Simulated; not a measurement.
The numbers below are computed, except where a source is named.
Q: Level of theory: scalar-relativistic Kohn-Sham, LDA (Slater exchange, Perdew-Wang correlation), spin-unpolarised, spherical densities, finite nucleus; Fermi nuclear charge, rms radius of each element as measured or else 0.836 A^(1/3) + 0.57 fm (a radial shooting solver on a logarithmic mesh with Libxc functionals). Response by self-consistent Sternheimer equations with the Hartree and adiabatic LDA kernel, the relativistic mass of each level held fixed and spin-orbit coupling left out. For heavy and open-shell atoms this level of theory can miss by tens of per cent. Rank Fm3+, Ir+, Cs2+, Fr, Mn2+, Hg, Ru+, Lu+ (NIST ground configurations) by static dipole polarisability, largest first.

A: Fr 288.6, Lu+ 55.40, Hg 33.77, Ir+ 24.19, Ru+ 16.79, Cs2+ 11.71, Fm3+ 6.902, Mn2+ 4.569 bohr^3.

Run times: 8 timed runs behind this took 0.6 to 1.9 s of wall time each (median 1.6 s), on one thread (processor not recorded).
